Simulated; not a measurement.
Geometry optimisation, RKS B3LYP-D4/STO-3G.

Input file:

```yaml
crystal:
  periodic: [false, false, false]
  atoms:
    - { symbol: C, position_ang: [0.6201, -1.4961, 1.535] }
    - { symbol: S, position_ang: [1.0924, 0.2577, 1.2295] }
    - { symbol: C, position_ang: [0.2368, 0.6553, -0.4019] }
    - { symbol: C, position_ang: [0.4297, -0.4946, -1.3921] }
    - { symbol: O, position_ang: [1.0522, 1.7087, -0.9799] }
    - { symbol: Si, position_ang: [-1.5447, 1.1807, 0.0131] }
    - { symbol: H, position_ang: [0.9312, -1.7478, 2.5252] }
    - { symbol: H, position_ang: [1.0755, -2.1091, 0.7941] }
    - { symbol: H, position_ang: [-0.511, -1.5351, 1.5282] }
    - { symbol: H, position_ang: [-0.0091, -0.1866, -2.3497] }
    - { symbol: H, position_ang: [-0.2454, -1.3776, -1.0702] }
    - { symbol: H, position_ang: [1.4143, -0.8103, -1.5279] }
    - { symbol: H, position_ang: [1.5896, 2.0246, -0.2537] }
    - { symbol: H, position_ang: [-2.3019, 1.5307, -1.215] }
    - { symbol: H, position_ang: [-1.5884, 2.3152, 0.9448] }
    - { symbol: H, position_ang: [-2.2641, 0.0616, 0.6649] }
basis:
  gaussian: { orbitals: STO-3G }
hamiltonian:
  xc: b3lyp
  dispersion: d4
relax:
  f_tol: 0.02
  max_steps: 40
scf:
  lower_state_search: "off"
output:
  orbitals: {}
```

Launched with:

```bash
$ dft run input.yaml --threads 1 --pin off --max-ram 2048MiB --backend cpu --events-out ev --progress --plain --runs-dir out
```

Task: Where does it end, and by what steps?

Result: The run converged. The force dipped under the threshold on the way, but the program's further checks kept it going. Limits of this set-up: minimal basis. After 25 steps the energy has fallen by 0.780 eV; H8 moved furthest, 1.07 Å.

```
step  energy less start (eV)  largest force component (eV/Å)  accepted
   0                  0.0000                           5.466       yes
   1                 -0.6153                           0.629       yes
   2                 -0.6805                           0.261       yes
   3                 -0.7176                           0.544       yes
   4                 -0.7531                           0.285       yes
   5                 -0.6643                           1.153        no
   6                 -0.7617                           0.153       yes
   7                 -0.7574                           0.392        no
   8                 -0.7650                           0.063       yes
   9                 -0.7660                           0.012       yes
  10                 -0.7661                           0.023       yes
  11                 -0.7662                           0.025       yes
  12                 -0.7664                           0.050       yes
  13                 -0.7665                           0.043       yes
  14                 -0.7670                           0.108       yes
  15                 -0.7674                           0.110       yes
  16                 -0.7682                           0.125       yes
  17                 -0.7684                           0.262       yes
  18                 -0.7710                           0.114       yes
  19                 -0.7747                           0.048       yes
  20                 -0.7737                           0.225        no
  21                 -0.7755                           0.072       yes
  22                 -0.7789                           0.073       yes
  23                 -0.7795                           0.058       yes
  24                 -0.7800                           0.031       yes
  25                 -0.7802                           0.015       yes
```

```xyz
16
Properties=species:S:1:pos:R:3
C 0.397 -1.258 1.754
S 1.515 -0.040 0.982
C 0.432 0.541 -0.440
C 0.480 -0.496 -1.618
O 1.079 1.749 -0.998
Si -1.399 0.902 0.038
H 0.965 -1.783 2.536
H 0.039 -2.013 1.036
H -0.481 -0.795 2.232
H -0.120 -0.142 -2.472
H 0.084 -1.471 -1.297
H 1.518 -0.635 -1.958
H 1.066 2.392 -0.194
H -2.007 1.644 -1.042
H -1.443 1.701 1.241
H -2.146 -0.317 0.244
```

Whether the end is a true minimum wasn't checked by a vibrational analysis.

Time of the run: 98 s on 1 thread of Arm Neoverse V1, on a shared host, peak memory 0.12 GiB.
